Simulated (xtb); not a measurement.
xtb input (GFN2-xTB):

```bash
xtb mol.xyz --gfn 2 --ohess tight --chrg -1 --uhf 0
```
mol.xyz:
```
8

Br     2.08253005    -1.13623484     0.36739374
C      0.25620035    -0.45117974     0.14887004
C     -0.85356744    -1.29496544     0.29902765
C     -1.96322933    -0.53753258     0.01328611
Se    -1.64779460     1.41986799    -0.42393704
C      0.12372742     0.92054358    -0.22840568
H     -3.04666957    -0.81520668     0.07685933
H      0.91548702     1.59249121    -0.32028881
```

Output:

```
           -------------------------------------------------
          |                Calculation Setup                |
           -------------------------------------------------

           -------------------------------------------------
          |                 G F N 2 - x T B                 |
           -------------------------------------------------

        Reference                      10.1021/acs.jctc.8b01176
      * Hamiltonian:
        H0-scaling (s, p, d)           1.850000    2.230000    2.230000
        zeta-weighting                 0.500000
      * Dispersion:
        s8                             2.700000
        a1                             0.520000
        a2                             5.000000
        s9                             5.000000
      * Repulsion:
        kExp                           1.500000    1.000000
        rExp                           1.000000
      * Coulomb:
        alpha                          2.000000
        third order                    shell-resolved
        anisotropic                    true
        a3                             3.000000
        a5                             4.000000
        cn-shift                       1.200000
        cn-exp                         4.000000
        max-rad                        5.000000

          ...................................................
          :                      SETUP                      :
          :.................................................:
          :  # basis functions                  38          :
          :  # atomic orbitals                  36          :
          :  # shells                           16          :
          :  # electrons                        32          :
          :  max. iterations                   250          :
          :  Hamiltonian                  GFN2-xTB          :
          :  restarted?                      false          :
          :  GBSA solvation                  false          :
          :  PC potential                    false          :
          :  electronic temp.          300.0000000     K    :
          :  accuracy                    1.0000000          :
          :  -> integral cutoff          0.2500000E+02      :
          :  -> integral neglect         0.1000000E-07      :
          :  -> SCF convergence          0.1000000E-05 Eh   :
          :  -> wf. convergence          0.1000000E-03 e    :
          :  Broyden damping             0.4000000          :
          :  net charge                         -1          :
          :  unpaired electrons                  0          :
          ...................................................

 iter      E             dE          RMSdq      gap      omega  full diag
   1    -17.0615374 -0.170615E+02  0.694E+00    2.81       0.0  T
   2    -17.0960583 -0.345209E-01  0.441E+00    1.71       1.0  T
   3    -17.0955114  0.546923E-03  0.215E+00    2.51       1.0  T
   4    -17.1020466 -0.653527E-02  0.133E+00    1.91       1.0  T
   5    -17.1088956 -0.684893E-02  0.741E-01    2.13       1.0  T
   6    -17.1106116 -0.171601E-02  0.473E-01    2.12       1.0  T
[...]

 * 5 selected distances

     #   Z          #   Z                                           value/Å
     3   6 C        4   6 C                                       1.2038716
     2   6 C        6   6 C                                       1.3383425
     5  34 Se       6   6 C                                       1.8488508 (max)
Molecule has the following symmetry elements: (sigma)
It seems to be the Cs point group
     4   6 C        7   1 H                                       1.0481727 (min)
     6   6 C        8   1 H                                       1.0837051

 * 3 distinct bonds (by element types)

   Z      Z             #   av. dist./Å        max./Å        min./Å
   1 H    6 C           2     1.0659389     1.0837051     1.0481727
   6 C    6 C           2     1.2711070     1.3383425     1.2038716
   6 C   34 Se          1     1.8488508     1.8488508     1.8488508

           -------------------------------------------------
          |               Frequency Printout                |
           -------------------------------------------------
 projected vibrational frequencies (cm⁻¹)
eigval :       -0.00    -0.00    -0.00     0.00     0.00     0.00
eigval :       91.75   154.54   156.06   203.14   211.57   375.69
eigval :      402.15   560.09   583.48   680.34   699.23   782.75
eigval :      990.43  1248.24  1555.63  2221.41  3009.05  3396.40
 reduced masses (amu)
   1: 55.65   2: 57.21   3: 38.44   4: 76.62   5: 70.86   6: 55.84   7: 25.55   8: 20.66
   9: 32.14  10: 69.54  11: 10.89  12: 20.03  13: 10.20  14: 10.53  15:  4.27  16:  7.20
  17: 16.95  18:  3.28  19: 10.19  20:  3.45  21: 11.86  22: 11.14  23:  1.82  24:  2.45
 IR intensities (km·mol⁻¹)
   1:  2.15   2:  3.05   3:  2.78   4:  1.27   5:  3.85   6:  3.92   7:  1.01   8:  6.89
   9:  2.00  10:  1.79  11:  0.46  12:  0.38  13:  7.75  14:  2.50  15: 10.84  16: 37.96
  17: 13.35  18:  2.21  19: 36.59  20: 31.86  21:144.52  22: 70.02  23: 59.76  24:  2.47
 Raman intensities (Ä⁴*amu⁻¹)
   1:  0.00   2:  0.00   3:  0.00   4:  0.00   5:  0.00   6:  0.00   7:  0.00   8:  0.00
   9:  0.00  10:  0.00  11:  0.00  12:  0.00  13:  0.00  14:  0.00  15:  0.00  16:  0.00
  17:  0.00  18:  0.00  19:  0.00  20:  0.00  21:  0.00  22:  0.00  23:  0.00  24:  0.00
 output can be read by thermo (or use thermo option).
 writing <g98.out> molden fake output.
 recommended (thermochemical) frequency scaling factor: 1.0
           -------------------------------------------------
          |             Thermodynamic Functions             |
           -------------------------------------------------

cs  symmetry found (for desy threshold:  0.10E+00) used in thermo

          ...................................................
          :                      SETUP                      :
          :.................................................:
          :  # frequencies                          18      :
          :  # imaginary freq.                       0      :
          :  linear?                             false      :
          :  only rotor calc.                    false      :
          :  symmetry                               cs      :
          :  rotational number                       1      :
          :  scaling factor                  1.0000000      :
          :  rotor cutoff                   50.0000000 cm⁻¹ :
          :  imag. cutoff                  -20.0000000 cm⁻¹ :
          :.................................................:

    mode    ω/cm⁻¹     T·S(HO)/kcal·mol⁻¹    T·S(FR)/kcal·mol⁻¹   T·S(vib)
   ------------------------------------------------------------------------
       1     91.75    -1.08001 ( 91.90%)    -0.87663 (  8.10%)    -1.06353
       2    154.54    -0.77982 ( 98.92%)    -0.72221 (  1.08%)    -0.77919
       3    156.06    -0.77431 ( 98.96%)    -0.71932 (  1.04%)    -0.77373
       4    203.14    -0.62745 ( 99.63%)    -0.64122 (  0.37%)    -0.62750
       5    211.57    -0.60526 ( 99.69%)    -0.62917 (  0.31%)    -0.60533
   ------------------------------------------------------------------------

   temp. (K)  partition function   enthalpy   heat capacity  entropy
                                   cal/mol     cal/K/mol   cal/K/mol   J/K/mol
 298.15  VIB   44.5                 2814.209     17.484     16.925
         ROT  0.945E+06              888.752      2.981     30.324
         INT  0.421E+08             3702.962     20.465     47.249
         TR   0.292E+28             1481.254      4.968     41.895
Note: The following floating-point exceptions are signalling: IEEE_UNDERFLOW_FLAG IEEE_DENORMAL
normal termination of xtb
         TOT                        5184.2155    25.4335    89.1440   372.9785

       T/K    H(0)-H(T)+PV         H(T)/Eh          T*S/Eh         G(T)/Eh
   ------------------------------------------------------------------------
    298.15    0.826157E-02    0.477239E-01    0.423552E-01    0.536871E-02
   ------------------------------------------------------------------------

         :::::::::::::::::::::::::::::::::::::::::::::::::::::
         ::                  THERMODYNAMIC                  ::
         :::::::::::::::::::::::::::::::::::::::::::::::::::::
         :: total free energy         -17.004686994316 Eh   ::
         ::.................................................::
         :: total energy              -17.010055704686 Eh   ::
         :: zero point energy           0.039462323647 Eh   ::
         :: G(RRHO) w/o ZPVE           -0.034093613278 Eh   ::
         :: G(RRHO) contrib.            0.005368710369 Eh   ::
         :::::::::::::::::::::::::::::::::::::::::::::::::::::

optimized geometry written to: xtbopt.xyz

           -------------------------------------------------
          | TOTAL ENERGY              -17.010055704686 Eh   |
          | TOTAL ENTHALPY            -16.962331807688 Eh   |
          | TOTAL FREE ENERGY         -17.004686994316 Eh   |
          | GRADIENT NORM               0.000252017652 Eh/α |
          | HOMO-LUMO GAP               2.575372012198 eV   |
           -------------------------------------------------

------------------------------------------------------------------------
------------------------------------------------------------------------
 total:
 SCF:
 ANC optimizer:
 analytical hessian:
```

It need not be the lowest isomer of its formula. Whether it binds its extra electron was not tested at this geometry.
